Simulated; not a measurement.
Reactions of `C[BH][GaH2]`.

Calculated with an electronic-structure code (gas phase, PBE0-D4/def2-TZVP geometries, no zero-point term in ΔE). CBS: MP2 limit from def2 TZ/QZ plus the TZ coupled-cluster correction, frozen cores. This one scheme is used for every species. DFT in def2-TZVPP. B3LYP here is the variant with VWN-RPA as its local correlation; programs differ in this. For Br, Ga outer-core shells are correlated without core-valence functions, which leaves a few kJ/mol of doubt a bond. Scalar relativity is left out up to krypton. One conformer a species, not always the lowest. Close contacts that the SMILES don't draw, and that count in the energies: O···Ga 2.33 Å in `C[B]([GaH2])CO`.

| reaction | MP2/CBS(def2) (kJ/mol) | HF/CBS(def2) (kJ/mol) | B3LYP-D4 (kJ/mol) | r2SCAN-D4 (kJ/mol) | CCSD(T)/CBS(def2) (kJ/mol) |
| --- | --- | --- | --- | --- | --- |
| `C[BH][GaH2]` + `CNBO` → `CBBO` + `C[NH][GaH2]` | 78 | 85 | 82 | 83 | 79 |
| `C[BH][GaH2]` + `F[SiH2]N[SiH3]` → `F[SiH2][N]([SiH3])[GaH2]` + `BC` | -89 | -82 | -77 | -74 | -81 |
| `C[BH][GaH2]` + `CCN[SiH3]` → `CC[NH][GaH2]` + `CB[SiH3]` | -11 | 1 | -10 | -13 | -12 |
| `C[BH][GaH2]` + `O[SiH2][SiH3]` → `O[SiH]([SiH3])[GaH2]` + `BC` | -29 | -27 | -31 | -29 | -27 |
| `C[BH][GaH2]` + `C=N` → `C=NBC` + `[GaH3]` | -128 | -127 | -138 | -138 | -121 |
| `C[BH][GaH2]` + `CCCOCF` → `C[BH][GaH][CH3]` + `CCOCF` | -42 | -30 | -35 | -37 | -39 |
| `C[BH][GaH2]` + `O[SiH](O)F` → `CBO[SiH](O)F` + `[GaH3]` | -153 | -177 | -158 | -153 | -150 |
| `C[BH][GaH2]` + `O[SiH](Br)O[SiH3]` → `CO[SiH](Br)O[SiH3]` + `[BH2][GaH2]` | 108 | 83 | 96 | 105 | 102 |
| `C[BH][GaH2]` + `C=N[SiH2]Cl` → `Cl[BH][GaH2]` + `C=N[SiH2]C` | 16 | 20 | 17 | 17 | 15 |
| `C[BH][GaH2]` + `CCCCO` → `C[B]([GaH2])CO` + propane | -57 | -38 | -56 | -61 | -55 |

Largest T1 diagnostic: 0.015, for `C[NH][GaH2]`.

Wall times of runs on species here (4 to 15 atoms): PBE0-D4/def2-TZVPP single point (29 runs), 0.75 to 13 s each on 2 to 4 threads, plus one NVIDIA H100 GPU for 4 of the runs; PBE0-D4/def2-TZVP vibrational analysis (24 runs), 11 s to 5.7 min each on 2 to 4 threads, plus one NVIDIA H100 GPU for 2 of the runs. They ran on various AMD EPYC, Arm Neoverse and Intel Xeon processors (where recorded). Some hosts and some GPUs were shared with other jobs. The program was a development build.
